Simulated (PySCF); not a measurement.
NICS in rings of unrelated molecules.

Definitions: NICS(0) = −σiso at the ring centroid; NICS(1) = −σiso and NICS(1)zz = −σzz at ±1 Å along the ring normal z. Level: GIAO PBE0/pcSseg-1 (PySCF, non-relativistic, gas phase) on the GFN2-xTB geometries, one conformer each. Atom numbers follow the mapped SMILES.

Task: Order these rings by mean NICS(1)zz, lowest (most negative) first (ppm).
A. ring N4–N5–N6–C7–C9 in `[CH:1]#[C:2][CH2:3][n:4]1[n:5][n:6][c:7]([CH3:8])[c:9]1[CH3:10]`
B. ring C3–C4–C5–N6–C7–C9 in `[N:1]#[C:2][c:3]1[cH:4][cH:5][n:6][c:7]([NH2:8])[cH:9]1`
C. ring N4–N5–N6–C7–C8 in `[cH:1]1[cH:2][cH:3][n:4]2[n:5][n:6][cH:7][c:8]2[cH:9]1`
D. ring N3–C4–C5–C6–N9 in `[CH2:1]=[CH:2][n:3]1[cH:4][cH:5][c:6]([C:7]#[N:8])[n:9]1`
E. ring C2–C3–C4–N5–N6 in `[CH3:1][C@@H:2]1[CH2:3][CH2:4][NH:5][NH:6]1`

Result: C (-41.6), A (-30.9), D (-28.1), B (-21.8), E (-7.8).

```tsv
SMILES	ring	NICS(0)	NICS(1)	NICS(1)zz	HOMA	rms pucker (Å)	ring atoms with four or more neighbours
c1ccn2nncc2c1	5-membered ring with 3 N; formal bonds all aromatic	-16.0	-15.9	-41.6	0.93	0.00	0
C#CCn1nnc(C)c1C	5-membered ring with 3 N; formal bonds all aromatic	-12.4	-12.7	-30.9	0.95	0.00	0
C=Cn1ccc(C#N)n1	5-membered ring with 2 N; formal bonds all aromatic	-12.8	-11.5	-28.1	0.92	0.00	0
N#Cc1ccnc(N)c1	6-membered ring with N; formal bonds all aromatic	-6.7	-9.4	-21.8	0.98	0.00	0
C[C@@H]1CCNN1	5-membered ring with 2 N; formal bonds all single	-6.4	-4.3	-7.8	–	0.14	3
```

NICS(0) gives another order. The isotropic NICS(1) gives the same order. Over the 4 rings with a HOMA value its correlation coefficient with NICS(1)zz is 0.63. HOMA uses Krygowski's 1993 parameters; it is left out where a ring has a four-coordinate atom, a triple bond, no multiple bond or a kind of bond without parameters. NICS(1) and NICS(1)zz are means over the two faces.

Timing: 5 timed runs behind this (PBE0/pcSseg-1 NMR shielding; inputs of 14 to 19 atoms) took 24 s to 2 min of wall time each (median 29 s), on one thread of Arm Neoverse V1 (where recorded). Some hosts were shared with other jobs, which can slow a run.
